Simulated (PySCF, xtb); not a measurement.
C₃H₇BeBr, SMILES C[CH](C)[Be][Br].

GFN2-xTB in xtb 6.7.1 at its own geometry gives an orbital gap of 4.85 eV and a dipole moment of 3.21 D.

The structure is a stationary point at PBE0-D3(BJ)/def2-SVP. The values are those of a single conformer.

Problem. What does PBE0/def2-TZVP in PySCF give? (The exact figures need the calculation; the answer reports its results.)

Solution. gap 7.44 eV (levels -7.65 and -0.21 eV), dipole 1.06 D.
